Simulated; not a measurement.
Two spin states of each member, B-XY, Y = amino. Isolated molecules, 0 K electronic values unless said otherwise. Strings in code marks are SMILES.

Quantity: adiabatic spin-state energy, in kcal/mol. Coupled cluster starts from unrestricted HF for open shells and from restricted HF for singlets.

A: `C#C[B-]N`: multiplicity 3 minus multiplicity 1
B: `[BH-]N`: multiplicity 3 minus multiplicity 1
C: `N[B-]S`: multiplicity 3 minus multiplicity 1
D: `C=C[B-]N`: multiplicity 3 minus multiplicity 1
E: `N[B-][AlH2]`: multiplicity 3 minus multiplicity 1
F: `[C-]#[N+][B-]N`: multiplicity 3 minus multiplicity 1

Task: Order them by adiabatic spin-state energy (lowest first) at the level LDA/aug-cc-pVTZ // PBE0-D3(BJ)/def2-TZVPD.

Result: E (15.0 kcal/mol), A (16.3 kcal/mol), D (16.8 kcal/mol), C (22.5 kcal/mol), B (25.1 kcal/mol), F (26.7 kcal/mol)
